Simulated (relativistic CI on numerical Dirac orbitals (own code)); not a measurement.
# Lv XVIII: q coefficients and field-shift factors

Computed by Dirac-Coulomb-Breit CI, orbitals from a KLI potential per configuration, derivatives by finite differences, unscaled Slater integrals, QED left out (own radial code, finite nucleus).

Configuration list (outside the closed core [Xe] 4f14 5d10): 5f13 6s2 6p6, 5f14 6s2 6p5, 5f14 6s 6p6, 5f13 6s2 6p5 6d, 5f14 6s2 6p4 6d, 5f13 6s2 6p5 6f, 5f14 6s 6p5 6d, 5f13 6s 6p6 6d. Levels of other configurations are missing.

With x = (α/α₀)² − 1 an excitation energy changes as ω = ω₀ + qx; K = 2q/ω₀ is the relative enhancement. Terms are leading LS components, so labels can repeat. The field-shift factor is F = δν/δ⟨r²⟩ for the transition from the lowest level.

Lowest level 5f14 6s2 6p5 2P°_3/2.

```
                  Level  ω₀ (cm⁻¹)   q (cm⁻¹)       K  F (GHz/fm²)
 5f14 6s2 6p4 6d 4D_3/2     501747      24720  0.0985          273
   5f13 6s2 6p6 2F°_7/2     503044    -329300   -1.31          376
 5f14 6s2 6p4 6d 4D_5/2     510469      29190   0.114          277
 5f14 6s2 6p4 6d 4P_1/2     512915      30360   0.118          241
 5f14 6s2 6p4 6d 2F_7/2     519276      25300  0.0974          278
 5f14 6s2 6p4 6d 2D_3/2     549939      28920   0.105          281
   5f13 6s2 6p6 2F°_5/2     572295    -271400  -0.949          430
 5f14 6s2 6p4 6d 2F_7/2     576037      87180   0.303          363
 5f14 6s2 6p4 6d 4F_9/2     578973      86130   0.298          369
 5f14 6s2 6p4 6d 2P_1/2     595530     102000   0.343          185
   5f14 6s2 6p5 2P°_1/2     609103  1.218e+06       4        -3310
 5f14 6s2 6p4 6d 2D_5/2     625879      87730    0.28          372
 5f14 6s2 6p4 6d 2P_3/2     645174      89170   0.276          346
 5f14 6s2 6p4 6d 2D_5/2     659362      90620   0.275          336
 5f13 6s2 6p5 6d 4D_7/2     996473    -301800  -0.606          620
     5f14 6s 6p6 2S_1/2    1006290     868100    1.73        -8580
 5f13 6s2 6p5 6d 4P_5/2    1008913    -299300  -0.593          622
 5f13 6s2 6p5 6d 4D_7/2    1009943    -294000  -0.582          616
 5f13 6s2 6p5 6d 4G_9/2    1012544    -298700   -0.59          626
 5f13 6s2 6p5 6d 2P_3/2    1013681    -298500  -0.589          617
5f13 6s2 6p5 6d 2H_11/2    1019009    -301100  -0.591          625
 5f13 6s2 6p5 6d 2F_5/2    1019786    -298300  -0.585          626
 5f13 6s2 6p5 6d 4D_7/2    1021656    -298200  -0.584          623
```

At this charge transitions that keep the count of f electrons are usually good to a few per cent. Levels that differ in their count of f electrons can be misplaced by several ten thousand cm⁻¹, since the correlation energy of f electrons is missing or only estimated; rates across such gaps can be off by orders of magnitude.
